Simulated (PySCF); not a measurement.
C2H3N, charge +1, doublet, geometry from GFN2-xTB (a state made from the parent by changing its charge; the spin is typed, not shown lowest); PBE0/def2-SVP, IEF-PCM(chloroform) (PySCF).

PySCF was given this input:
```python
from pyscf import gto, scf, dft, solvent

mol = gto.Mole()
mol.atom = '''
    C    -1.139351    0.022070   -0.008180
    C     0.263300   -0.098708    0.029002
    N     1.398569    0.036153   -0.008276
    H    -1.505635   -0.668273   -0.789615
    H    -1.508476   -0.144114    1.020172
    H    -1.519567    1.019140   -0.297554
'''
mol.basis = 'def2-svp'
mol.charge = 1
mol.spin = 1
mol.verbose = 4
mol.build()

mf = dft.UKS(mol)
mf.xc = 'pbe0'
mf = mf.PCM()
mf.with_solvent.method = 'IEF-PCM'
mf.with_solvent.eps = 4.7113
mf.with_solvent.vdw_scale = 1.1
mf.kernel()
```

Problem. Write the output that PySCF gives for this input, abridged.

Solution. 
```
PySCF version 2.14.0

[INPUT] verbose = 4
[INPUT] num. atoms = 6
[INPUT] num. electrons = 21
[INPUT] charge = 1
[INPUT] spin (= nelec alpha-beta = 2S) = 1
[INPUT] symmetry False subgroup None
[INPUT] Mole.unit = angstrom
[INPUT] Symbol           X                Y                Z      unit          X                Y                Z       unit  Magmom
[INPUT]  1 C     -1.139351000000   0.022070000000  -0.008180000000 AA   -2.153061349749   0.041706255569  -0.015457959699 Bohr   0.0
[INPUT]  2 C      0.263300000000  -0.098708000000   0.029002000000 AA    0.497564888598  -0.186531086304   0.054805837065 Bohr   0.0
[INPUT]  3 N      1.398569000000   0.036153000000  -0.008276000000 AA    2.642912376307   0.068319268581  -0.015639373407 Bohr   0.0
[INPUT]  4 H     -1.505635000000  -0.668273000000  -0.789615000000 AA   -2.845237793560  -1.262852946441  -1.492156093848 Bohr   0.0
[INPUT]  5 H     -1.508476000000  -0.144114000000   1.020172000000 AA   -2.850606505479  -0.272335990716   1.927845679950 Bohr   0.0
[INPUT]  6 H     -1.519567000000   1.019140000000  -0.297554000000 AA   -2.871565457927   1.925895482589  -0.562295567269 Bohr   0.0

nuclear repulsion = 59.4290987892873
number of shells = 27
number of NR pGTOs = 93
number of NR cGTOs = 57
basis = def2-svp
ecp = {}

******** <class 'pyscf.solvent._attach_solvent.PCMUKS'> ********
method = PCMUKS
initial guess = minao
damping factor = 0
level_shift factor = 0
DIIS = <class 'pyscf.scf.diis.CDIIS'>
diis_start_cycle = 1
diis_space = 8
diis_damp = 0
SCF conv_tol = 1e-09
SCF conv_tol_grad = None
SCF max_cycles = 50
direct_scf = True
direct_scf_tol = 1e-13
number electrons alpha = 11  beta = 10
XC library pyscf.dft.libxc version 7.1.2
    S. Lehtola, C. Steigemann, M. J. T. Oliveira, and M. A. L. Marques,  SoftwareX 7, 1–5 (2018)
XC functionals = pbe0
    C. Adamo and V. Barone,  J. Chem. Phys. 110, 6158 (1999)
    M. Ernzerhof and G. E. Scuseria,  J. Chem. Phys. 110, 5029 (1999)
radial grids:
    Treutler-Ahlrichs [JCP 102, 346 (1995); DOI:10.1063/1.469408] (M4) radial grids

becke partition: Becke, JCP 88, 2547 (1988); DOI:10.1063/1.454033
pruning grids: <function nwchem_prune>
grids dens level: 3
symmetrized grids: False
atomic radii adjust function: <function treutler_atomic_radii_adjust>
small_rho_cutoff = 0
******** <class 'pyscf.solvent.pcm.PCM'> (In testing) ********

WARN: PCM is an experimental feature. It is still in testing.
Features and APIs may be changed in the future.

lebedev_order = 29 (302 grids per sphere)
eps = 4.7113
frozen = False
Set gradient conv threshold to 3.16228e-05
tot grids = 71568
PCM E_diel = -0.000322977136113476
Solvent Energy = -0.000322977136113476
init E= -132.728171147344

PCM E_diel = -0.104550156796717
Solvent Energy = -0.104550156796717
cycle= 1 E= -132.116021919097  delta_E= 0.612  |g|= 0.186  |ddm|= 1.83
PCM E_diel = -0.0946414332416751
Solvent Energy = -0.0946414332416751
cycle= 2 E= -132.11164135117  delta_E= 0.00438  |g|= 0.237  |ddm|= 0.392
PCM E_diel = -0.10020518806192
Solvent Energy = -0.10020518806192
cycle= 3 E= -132.136990002144  delta_E= -0.0253  |g|= 0.0553  |ddm|= 0.21
PCM E_diel = -0.0980085095707043
Solvent Energy = -0.0980085095707043
cycle= 4 E= -132.138294572864  delta_E= -0.0013  |g|= 0.0212  |ddm|= 0.0575
PCM E_diel = -0.0986455342902595
Solvent Energy = -0.0986455342902595
cycle= 5 E= -132.138551430901  delta_E= -0.000257  |g|= 0.00712  |ddm|= 0.0252
PCM E_diel = -0.0984081438152205
Solvent Energy = -0.0984081438152205
cycle= 6 E= -132.138603041655  delta_E= -5.16e-05  |g|= 0.00372  |ddm|= 0.0104
PCM E_diel = -0.098337550328846
Solvent Energy = -0.098337550328846
cycle= 7 E= -132.138629435852  delta_E= -2.64e-05  |g|= 0.0015  |ddm|= 0.00968
PCM E_diel = -0.0982995832825435
Solvent Energy = -0.0982995832825435
cycle= 8 E= -132.138640452685  delta_E= -1.1e-05  |g|= 0.00084  |ddm|= 0.00765
PCM E_diel = -0.0982629804598968
Solvent Energy = -0.0982629804598968
cycle= 9 E= -132.138646370736  delta_E= -5.92e-06  |g|= 0.000492  |ddm|= 0.00709
PCM E_diel = -0.0982371963602162
Solvent Energy = -0.0982371963602162
cycle= 10 E= -132.138648540069  delta_E= -2.17e-06  |g|= 0.000209  |ddm|= 0.00513
PCM E_diel = -0.0982279742877647
Solvent Energy = -0.0982279742877647
cycle= 11 E= -132.138648909617  delta_E= -3.7e-07  |g|= 5.8e-05  |ddm|= 0.00272
PCM E_diel = -0.098226192153864
Solvent Energy = -0.098226192153864
cycle= 12 E= -132.138648918842  delta_E= -9.22e-09  |g|= 3.01e-05  |ddm|= 0.000195
PCM E_diel = -0.0982258873520907
Solvent Energy = -0.0982258873520907
cycle= 13 E= -132.138648921318  delta_E= -2.48e-09  |g|= 1.77e-05  |ddm|= 0.000173
PCM E_diel = -0.0982254917456012
Solvent Energy = -0.0982254917456012
cycle= 14 E= -132.138648921672  delta_E= -3.54e-10  |g|= 5.34e-06  |ddm|= 4.55e-05
PCM E_diel = -0.098225560371291
Solvent Energy = -0.098225560371291
Extra cycle  E= -132.13864892172  delta_E= -4.81e-11  |g|= 5.69e-06  |ddm|= 1.24e-05
converged SCF energy = -132.13864892172  <S^2> = 0.75688081  2S+1 = 2.006869
```
